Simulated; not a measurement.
Input (wB97M-V/def2-TZVPD):

Input:
```yaml
crystal:
  periodic: [false, false, false]
  atoms:
    - {symbol: C, position_ang: [1.59951538, 0.15149275, -0.15366794]}
    - {symbol: C, position_ang: [0.25502399, 0.08284761, 0.01213456]}
    - {symbol: C, position_ang: [-0.90220123, 0.56822586, 0.49468196]}
    - {symbol: C, position_ang: [-0.99828104, -0.69723888, -0.28027633]}
    - {symbol: H, position_ang: [2.13384734, -0.60624271, -0.70954776]}
    - {symbol: H, position_ang: [2.16889767, 0.96951352, 0.26855711]}
    - {symbol: H, position_ang: [-1.43781327, 1.31903454, 1.04643692]}
    - {symbol: H, position_ang: [-1.17571018, -1.63546410, 0.24500137]}
    - {symbol: H, position_ang: [-1.41356413, -0.67880528, -1.28768116]}
basis:
  gaussian:
    orbitals: def2-TZVPD
hamiltonian:
  xc: {name: wB97M-V}
magnetization: {spin_polarized: true, initial_magnetization: 1}
output: {forces: true}
```

Output:

```
Functional definition: wB97M-V
integrals: 0.10 GiB planned
951 factors; their error is unknown
integrals: 0.14 GiB planned
368 factors; integrals over basis functions are off by at most 7.4e-6 eV
mean field: 1.52 GiB planned
mean field evaluation 1: about -4221.2687 eV, gradient 2.9e1 eV
mean field evaluation 2: about -4223.3832 eV, gradient 2.0e1 eV
mean field evaluation 4: about -4225.2341 eV, gradient 1.3e0 eV
mean field evaluation 8: about -4225.2604 eV, gradient 8.8e-2 eV
mean field evaluation 16: about -4225.2344 eV, gradient 8.4e-4 eV
mean field -4225.23441824 eV, -155.2745009035 hartree, gradient 3.1e-5 eV, S^2 0.782199; 0 other end points of the search recorded, 0 dependent functions left out
the calculation of the forces begins
reference -4225.23446920 eV, -155.2745027762 hartree; 15, 14 occupied and 178, 179 virtual orbitals, 951 factors
Total energy: -4225.23446920 eV, -155.2745027762 hartree
Atom 0 at     1.599515     0.151493    -0.153668 Å, force     0.012884     0.017362     0.008838 eV/Å
Atom 1 at     0.255024     0.082848     0.012135 Å, force    -0.033675    -0.016601    -0.005136 eV/Å
Atom 2 at    -0.902201     0.568226     0.494682 Å, force     0.044164     0.039587     0.017855 eV/Å
Atom 3 at    -0.998281    -0.697239    -0.280276 Å, force    -0.012424    -0.076875    -0.046055 eV/Å
Atom 4 at     2.133847    -0.606243    -0.709548 Å, force    -0.032501     0.005074     0.008211 eV/Å
Atom 5 at     2.168898     0.969514     0.268557 Å, force    -0.035719    -0.014494    -0.003504 eV/Å
Atom 6 at    -1.437813     1.319035     1.046437 Å, force     0.014798    -0.027196    -0.019271 eV/Å
Atom 7 at    -1.175710    -1.635464     0.245001 Å, force     0.018961     0.045725     0.004866 eV/Å
Atom 8 at    -1.413564    -0.678805    -1.287681 Å, force     0.023513     0.027418     0.034197 eV/Å
Dipole moment:    -0.028482     0.042909     0.031203 e Å
```

It need not be the lowest isomer of its formula.
